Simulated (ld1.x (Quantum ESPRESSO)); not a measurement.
## Cutoff test, Fr, TM

francium, norm-conserving Troullier–Martins (Kleinman–Bylander form), made with ld1.x (Quantum ESPRESSO) 7.5 (PBE, scalar-relativistic). Core [Xe] 4f14 5d10, reference 6s2 6p6 6d0 7s0 7p0 (charge +1). Waves: 6s (bound): rc 1.60 bohr; 6p (bound): rc 2.40 bohr; 6d (bound, empty): rc 4.20 bohr. Local part: all-electron potential smoothed inside 3.75 bohr (lloc = -1). Core correction: Bessel-smoothed model core inside 1.40 bohr.

The pseudo-atom Hamiltonian at the reference potential is diagonalised in spherical Bessel functions j_l(qr) that vanish at 20 bohr, with q² up to the cutoff. All-electron valence levels (Ry): 6s -2.4798, 7s -0.4369, 6p -1.2799, 7p -0.2453, 6d -0.2986.

Task: How do the lowest levels (Ry) of each channel move with the cutoff, and are there ghosts?

Result:

| cutoff (Ry) | s #1 | s #2 | p #1 | p #2 | d #1 | f #1 | f #2 | Σ f·Δε (mRy) |
| --- | --- | --- | --- | --- | --- | --- | --- | --- |
| 8 | -2.2497 | -0.3688 | -1.2364 | -0.2306 | -0.2986 | -0.0514 | 0.0432 | 721.3 |
| 12 | -2.4222 | -0.3739 | -1.2663 | -0.2339 | -0.2986 | -0.0514 | 0.0432 | 197.0 |
| 21 | -2.4470 | -0.3742 | -1.2785 | -0.2345 | -0.2986 | -0.0514 | 0.0432 | 73.9 |
| 30 | -2.4663 | -0.3747 | -1.2795 | -0.2346 | -0.2986 | -0.0514 | 0.0432 | 29.1 |
| 40 | -2.4776 | -0.3750 | -1.2799 | -0.2346 | -0.2986 | -0.0514 | 0.0432 | 4.6 |
| 50 | -2.4780 | -0.3750 | -1.2799 | -0.2346 | -0.2986 | -0.0514 | 0.0432 | 3.8 |
| 70 | -2.4795 | -0.3751 | -1.2799 | -0.2346 | -0.2986 | -0.0514 | 0.0432 | 0.6 |
| 90 | -2.4797 | -0.3751 | -1.2799 | -0.2346 | -0.2986 | -0.0514 | 0.0432 | 0.3 |
| 400 | -2.4798 | -0.3751 | -1.2799 | -0.2346 | -0.2986 | -0.0514 | 0.0432 | 0.0 |

Result: no extra level below or beside the all-electron valence levels (s, p, d, f tested); 10 mRy is reached at 40 Ry and 1 mRy at 70 Ry.

Its largest configuration-test error is -1317 meV.

Run time: the calculation behind this took 2.2 s on one thread (processor not recorded).
